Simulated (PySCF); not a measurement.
Species: C4H13NSi2.
Geometry (PBE0-D3(BJ)/def2-SVP, Å), atoms numbered from 1 in this order:
```xyz
20
C4H13NSi2 angstrom
Si     3.512    0.869    0.050
Si     2.018   -0.940   -0.019
N      0.402   -0.316   -0.092
C     -0.762   -1.087   -0.480
C     -1.786   -0.023   -0.906
C     -1.334    1.265   -0.186
C     -0.092    0.847    0.615
H      3.195    1.846   -1.039
H      3.433    1.587    1.362
H      4.917    0.387   -0.132
H      2.239   -1.767   -1.246
H      2.313   -1.837    1.156
H     -0.515   -1.798   -1.284
H     -1.163   -1.680    0.369
H     -1.759    0.116   -1.997
H     -2.811   -0.321   -0.642
H     -2.113    1.687    0.465
H     -1.066    2.040   -0.919
H     -0.378    0.604    1.661
H      0.671    1.641    0.667
```

A calculation gives these core lines: C 1s: 290.46 (area 2), 291.23 (area 2) eV; N 1s: 403.98 eV; Si 1s: 1846.00 (area 1), 1846.18 (area 1) eV; Si 2p3/2: 106.30 (area 1), 106.36 (area 1) eV.

Computed, not measured: delta-SCF UKS SCAN, pcX-2 on the ionised atom, pcseg-1 elsewhere, spin-free X2C (PySCF). One conformer (not necessarily the lowest) at the PBE0-D3(BJ)/def2-SVP geometry, without solvent, vibrations or thermal averaging.

Assign the C 1s lines to atoms.

290.46 eV: C5/C6 (ring CH2 carbon); 291.23 eV: C4/C7 (sp3 carbon bound to nitrogen). Lowest listed C 1s: C5/C6, bonded to 2 C and 2 H. Highest, 0.77 eV above it: C4/C7, bonded to N, C and 2 H.

Which silicon gives which Si 1s line?

1846.00 eV: Si1 (SiH3 silicon); 1846.18 eV: Si2 (SiH2 silicon). The 2 Si 1s values lie within 0.18 eV of each other; Gaussian lines of 0.5 eV full width would blend them into one maximum.

Bonded neighbours of each site: Si1: 3 H and Si; Si2: N, 2 H and Si; N3: 2 C and Si; C4/C7: N, C and 2 H; C5/C6: 2 C and 2 H.

Which photon energy gives electrons from Si 2p3/2 of Si1 a kinetic energy of 50 eV, and what is their de Broglie wavelength?

hν = 106.30 + 50 = 156.30 eV, recoil neglected; λ = 12.264 Å/√(E/eV) = 1.73 Å.

Topologically equivalent atoms share the value of their first member; where this conformer doesn't relate them by symmetry, their own values could differ. Spin–orbit coupling isn't in the SCF: each 2p doublet comes from a relaxed spin-free hole plus a matrix of the shell (mean-field spin–orbit coupling and the ground-state 2p splitting), with 2p3/2 averaged over its two sublevels. 2p1/2 minus 2p3/2 (ligand field included): Si 0.62 eV.

The PySCF run behind this (20 atoms in its input) took 89 s on one thread (processor not recorded).
